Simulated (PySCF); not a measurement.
ClMg, charge +1, quintet, at a GFN2-xTB geometry of the parent state (such geometries of metal compounds can be far from the true shape) (a higher spin typed on purpose: for a closed-shell molecule this is an excited state); R2SCAN/pcseg-1 run with PySCF.

The PySCF input:
```python
from pyscf import gto, scf, dft

mol = gto.M(
    atom='''
Mg   -0.000000   -0.000000   -1.210803
Cl    0.000000    0.000000    0.854684
''',
    basis='pcseg-1',
    charge=1,
    spin=4,
    verbose=4,
)

mf = dft.UKS(mol)
mf.xc = 'r2scan'
mf.kernel()
mf.analyze()
```

The log (banner, timings and long lists left out):

```
PySCF version 2.14.0

[INPUT] verbose = 4
[INPUT] num. atoms = 2
[INPUT] num. electrons = 28
[INPUT] charge = 1
[INPUT] spin (= nelec alpha-beta = 2S) = 4
[INPUT] symmetry False subgroup None
[INPUT] Mole.unit = angstrom
[INPUT] Symbol           X                Y                Z      unit          X                Y                Z       unit  Magmom
[...]
nuclear repulsion = 52.2647448411343
number of shells = 5
number of NR pGTOs = 77
number of NR cGTOs = 28
basis = pcseg-1
ecp = {}

******** <class 'pyscf.dft.uks.UKS'> ********
method = UKS
initial guess = minao
damping factor = 0
level_shift factor = 0
DIIS = <class 'pyscf.scf.diis.CDIIS'>
diis_start_cycle = 1
diis_space = 8
diis_damp = 0
SCF conv_tol = 1e-09
SCF conv_tol_grad = None
SCF max_cycles = 50
direct_scf = True
direct_scf_tol = 1e-13
number electrons alpha = 16  beta = 12
XC library pyscf.dft.libxc version 7.1.2
    S. Lehtola, C. Steigemann, M. J. T. Oliveira, and M. A. L. Marques,  SoftwareX 7, 1–5 (2018)
XC functionals = r2scan
    J. W. Furness, A. D. Kaplan, J. Ning, J. P. Perdew, and J. Sun,  J. Phys. Chem. Lett. 11, 8208–8215 (2020)
    J. W. Furness, A. D. Kaplan, J. Ning, J. P. Perdew, and J. Sun,  J. Phys. Chem. Lett. 11, 9248–9248 (2020)
    J. W. Furness, A. D. Kaplan, J. Ning, J. P. Perdew, and J. Sun,  J. Phys. Chem. Lett. 11, 8208–8215 (2020)
    J. W. Furness, A. D. Kaplan, J. Ning, J. P. Perdew, and J. Sun,  J. Phys. Chem. Lett. 11, 9248–9248 (2020)
radial grids:
    Treutler-Ahlrichs [JCP 102, 346 (1995); DOI:10.1063/1.469408] (M4) radial grids

becke partition: Becke, JCP 88, 2547 (1988); DOI:10.1063/1.454033
pruning grids: <function nwchem_prune>
grids dens level: 3
symmetrized grids: False
atomic radii adjust function: <function treutler_atomic_radii_adjust>
small_rho_cutoff = 0
Set gradient conv threshold to 3.16228e-05
tot grids = 37464
init E= -660.306928257878

cycle= 1 E= -659.306252095031  delta_E=    1  |g|= 0.313  |ddm|=  1.9

cycle= 2 E= -659.369226679892  delta_E= -0.063  |g|= 0.173  |ddm|= 1.47

cycle= 3 E= -659.394001033894  delta_E= -0.0248  |g|= 0.00709  |ddm|= 0.505

cycle= 4 E= -659.394047177825  delta_E= -4.61e-05  |g|= 0.00109  |ddm|= 0.0234

cycle= 5 E= -659.394048117538  delta_E= -9.4e-07  |g|= 0.000368  |ddm|= 0.00447

cycle= 6 E= -659.394048269678  delta_E= -1.52e-07  |g|= 7.05e-05  |ddm|= 0.00202

cycle= 7 E= -659.394048344664  delta_E= -7.5e-08  |g|= 3.36e-05  |ddm|= 0.00225

[...]

Extra cycle  E= -659.394050480691  delta_E= -3.41e-13  |g|= 2.2e-08  |ddm|= 1.17e-06
converged SCF energy = -659.394050480691  <S^2> = 6.0042077  2S+1 = 5.0016828
**** SCF Summaries ****
Total Energy =                        -659.394050480691135
Nuclear Repulsion Energy =              52.264744841134316
One-electron Energy =                -1008.032037192631833
Two-electron Energy =                  296.373241870806453
Two-electron Coulomb Energy =          340.773223291363990
DFT Exchange-Correlation Energy =      -44.399981420557516
**** MO energy ****
                             alpha | beta                alpha | beta
[...]
To work with the spin densities directly, `use mulliken_meta_spin()` only printing them here.

 ** Mulliken spin pop alpha/beta on meta-lowdin orthogonal AOs **
 ** Mulliken Spin Density (per AO)  **
spin_pop of  0 Mg 1s        0.00000
spin_pop of  0 Mg 2s        0.00005
spin_pop of  0 Mg 3s        0.94869
spin_pop of  0 Mg 4s        0.00399
spin_pop of  0 Mg 2px      -0.00006
spin_pop of  0 Mg 2py       0.00005
spin_pop of  0 Mg 2pz      -0.00005
spin_pop of  0 Mg 3px       0.07254
spin_pop of  0 Mg 3py       0.82565
spin_pop of  0 Mg 3pz       0.00256
spin_pop of  1 Cl 1s        0.00000
spin_pop of  1 Cl 2s       -0.00000
spin_pop of  1 Cl 3s        0.02314
spin_pop of  1 Cl 4s        0.00064
spin_pop of  1 Cl 2px       0.00004
spin_pop of  1 Cl 2py       0.00004
spin_pop of  1 Cl 2pz       0.00000
spin_pop of  1 Cl 3px       0.98629
spin_pop of  1 Cl 3py       0.98653
spin_pop of  1 Cl 3pz       0.01650
spin_pop of  1 Cl 4px       0.01776
spin_pop of  1 Cl 4py       0.06681
spin_pop of  1 Cl 4pz       0.00200
spin_pop of  1 Cl 3dxy     -0.00000
spin_pop of  1 Cl 3dyz      0.04024
spin_pop of  1 Cl 3dz^2     0.00251
spin_pop of  1 Cl 3dxz      0.00411
spin_pop of  1 Cl 3dx2-y2   -0.00001
 ** Mulliken Spin Density (per atom)  **
spin density of  0 Mg =      1.85341
spin density of  1 Cl =      2.14659
 ** Mulliken pop alpha/beta on meta-lowdin orthogonal AOs **
 ** Mulliken pop       alpha | beta **
[...]
In total            16.00000 | 12.00000
 ** Mulliken atomic charges   ( Nelec_alpha | Nelec_beta ) **
charge of  0Mg =      0.06507  (     6.89417      5.04076 )
charge of  1Cl =      0.93493  (     9.10583      6.95924 )

WARN: System has nonzero charge 1; the dipole moment is origin-dependent.
Location of origin: [0. 0. 0.]

Dipole moment(X, Y, Z, Debye): -0.00000, -0.00000,  4.46165
```
